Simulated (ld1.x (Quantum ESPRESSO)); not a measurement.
## What the settings do to the ultrasoft potential of Pa

Base potential:

```json
{
  "Element": "protactinium",
  "Generator": "ld1.x (Quantum ESPRESSO) 7.5",
  "Type": "ultrasoft",
  "Functional": "LDA (PZ)",
  "Relativity": "scalar-relativistic",
  "Frozen core": "[Xe] 4f14 5d10",
  "Valence charge": "13",
  "Reference configuration": "5f2 6s2 6p6 6d1 7s2 7p0",
  "Partial waves": "6s (bound): rcut 1.90, rcutus 2.65 bohr; 7s (bound): rcut 1.90, rcutus 2.65 bohr; 6p (bound): rcut 2.40, rcutus 2.60 bohr; 7p (bound, empty): rcut 2.40, rcutus 2.60 bohr; 6d (bound): rcut 2.60, rcutus 2.75 bohr; 6d channel at 1.2 Ry: rcut 2.60, rcutus 2.75 bohr; 5f (bound): rcut 2.00, rcutus 2.30 bohr; 5f channel at 1.65 Ry: rcut 2.00, rcutus 2.30 bohr",
  "Local potential": "all-electron potential smoothed inside 2.35 bohr (lloc = -1)",
  "Core correction": "Bessel-smoothed model core inside 1.05 bohr",
  "Augmentation charge": "PSQ, radius 1.80 bohr"
}
```

Cutoffs, loose and tight: the cutoffs (Ry, on a coarse ladder) from which the occupation-weighted sum of valence levels, in a spherical-Bessel basis at the reference potential, stays within 10 and 1 mRy of its value at 400 Ry. They do not see the model core or the augmentation charge, which bear on the density cutoff. Test errors are all-electron minus pseudo excitation energies from the reference, over the configurations 5f2 6s2 6p6 6d1 7s1 7p0; 5f2 6s2 6p6 6d1 7s0 7p0; 5f2 6s2 6p6 6d0 7s0 7p0; 5f3 6s2 6p6 6d1 7s0 7p0; 5f1 6s2 6p6 6d0 7s0 7p0; 5f2 6s2 6p6 6d1 7s0 7p2; 5f2 6s2 6p6 6d1.5 7s1.5 7p0 (two spin-polarised tests are not counted in the largest error). A dash means not determined; rows that change the core or the reference have their own tests.

Cutoffs are not given where the Bessel-basis levels miss the radial ones by over 6 mRy, ghosts where they miss by over 20 mRy; a channel whose overlap is not positive is not tested.

| change | outcome | cutoff, loose | cutoff, tight | bound ghosts | largest test error (meV) |
| --- | --- | --- | --- | --- | --- |
| base | generated | 25 Ry | 35 Ry | none | test run stopped at test 1 of 9 (negative rho) |
| reference 5f1 6s2 6p6 6d2 7s2 7p0 | failed: chargeps: negative rho | – | – | – | – |
| waves 6s (bound): rcut 1.90, rcutus 4.06 bohr; 7s (bound): rcut 1.90, rcutus 4.06 bohr | failed: chargeps: negative rho | – | – | – | – |
| local potential all-electron potential smoothed inside 1.80 bohr (lloc = -2) | generated | 25 Ry | 35 Ry | none | test run stopped at test 1 of 9 (negative rho) |
| augmentation PSQ, inside the norm-conserving radii | failed: chargeps: negative rho | – | – | – | – |
| non-relativistic | failed: chargeps: negative rho | – | – | – | – |
| waves 6d (bound): rcut 2.60, rcutus 4.24 bohr; 6d channel at 1.2 Ry: rcut 2.60, rcutus 4.24 bohr | failed: chargeps: negative rho | – | – | – | – |

**Question.** What comes out with this change to the base: functional revPBE?

**Answer.** outcome: failed: compute_chi: n is too large. Cause: near the origin the numerical χ = (ε − T − V_loc)φ did not join its small-r series within 0.05 bohr.

**Question.** What comes out with this change to the base: waves 6p (bound): rcut 2.32, rcutus 2.46 bohr; 7p (bound): rcut 2.32, rcutus 2.46 bohr?

**Answer.** outcome: generated, overlap not positive; bound ghosts: not determined (overlap not positive); largest test error (meV): test run stopped at test 1 of 9 (negative rho). A file whose overlap is not positive is unfit for use, and its test errors describe a broken file.

**Question.** What comes out with this change to the base: type TM; waves now 6s (bound): rc 2.65 bohr; 6p (bound): rc 2.60 bohr; 6d (bound): rc 2.75 bohr; 5f (bound): rc 2.30 bohr; local potential the f channel?

**Answer.** outcome: failed: run_pseudo: Errors in PS-KS equation. Cause: the pseudo-atom solver did not find the valence states with the expected number of nodes, which is the usual sign of a ghost state.

Cost: 10 timed runs behind this (7 unconverged or failed) lasted 0.23 to 2.3 s of wall time each (median 0.29 s), on one thread (processor not recorded).
